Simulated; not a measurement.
Values are calculated unless marked as measured or tabulated.
Fractional charge and spin in the 6p shell of radon: the spin-up occupation runs from 1 to 2 and the spin-down occupation from 0 to 1; the fullest corner is Rn3+, [Hg] 6p(up 2, down 1). Level of theory: scalar-relativistic Kohn-Sham, PBE, spin-polarised, spherical densities, point nucleus (a radial shooting solver on a logarithmic mesh with Libxc functionals). Energy (eV) above the fullest corner. The planes named below are the two flat planes that join the four corners, with an edge along up + down = one added electron.

\begin{tabular}{lrrr}
down \ up & 1 & 1.5 & 2 \\ \hline
0 & 89.474 & 62.875 & 38.832 \\
0.5 & 63.389 & 39.560 & 18.227 \\
1 & 39.804 & 18.686 & 0.000 \\
\end{tabular}

Corners above the fullest one (they belong to Rn4+ and the next ion): (up 2, down 0) 38.832 eV, (up 1, down 1) 39.804 eV, (up 1, down 0) 89.474 eV. With half an added electron in each spin the energy lies 0.242 eV from the planes, and with half an added electron in spin up alone -1.278 eV. The planes are only a guide here: the flat-plane condition holds for ground states with one frontier orbital, while this shell is degenerate and averaged over m.

Timing: 9 timed runs behind this took 0.42 to 0.44 s of wall time each (median 0.43 s), on one thread (processor not recorded).
